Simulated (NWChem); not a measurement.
Molecule: AlH4OCl; SMILES of its parts O.[AlH2][Cl]

```xyz
7

Al     0.8332    -0.5001    -0.0645
H      1.6133    -0.5959    -1.4392
H      1.4448    -0.9986     1.3189
Cl    -0.5733     1.1429     0.0834
O     -0.6880    -1.8070    -0.2222
H     -1.4761    -1.2361    -0.1979
H     -0.7694    -2.4343     0.5096
```
Atoms are numbered in this order, from 1.

Program: NWChem. STO-3G and 3-21G are far too small for this property and stand as cheap habits. Geometry: optimised at PBE0/def2-SVP. GIAO values for the isolated, static molecule; σ is the absolute isotropic shielding, δ = σ(reference) − σ with the isolated reference molecule computed at the same levels (1H: tetramethylsilane, 17O: water).

For level Hartree-Fock/STO-3G:

```
Property      Value
-----------  ------
σ Al1 (ppm)   492.9
δ H2 (ppm)     2.08
δ H3 (ppm)     1.59
σ Cl4 (ppm)  1210.6
δ O5 (ppm)    -23.9
δ H6 (ppm)     2.27
δ H7 (ppm)     2.26
```

Estimate the same quantities for level KT2/pcSseg-1.

The σ Al1 (ppm) is 409.5, the δ H2 (ppm) comes out as 4.57 and the δ H3 (ppm) comes out as 4.55. The σ Cl4 (ppm) is 924.5 and the δ O5 (ppm) comes out as 52.7. The δ H6 (ppm) comes out as 2.76 and the δ H7 (ppm) is 3.04.
